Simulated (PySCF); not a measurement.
These are PBE-D3(BJ)/def2-TZVP // PBE0-D3(BJ)/def2-TZVP (PySCF 2.14.0) values and carry that method's errors. Isolated molecules, 0 K electronic values unless said otherwise. 

Reference species (SMILES): `CC(C)=[SiH2]` (neutral, multiplicity 1).

```json
{
 "HOMO–LUMO gap": "3.20 eV",
 "dipole_moment": "0.33 D"
}
```

Changed species: `C=[Si](C)C`.

Problem. Give the shifts of the HOMO–LUMO gap and dipole moment.

Solution. the HOMO–LUMO gap increases by 0.76 eV, to 3.96 eV; the dipole moment increases by 1.62 D, to 1.95 D.
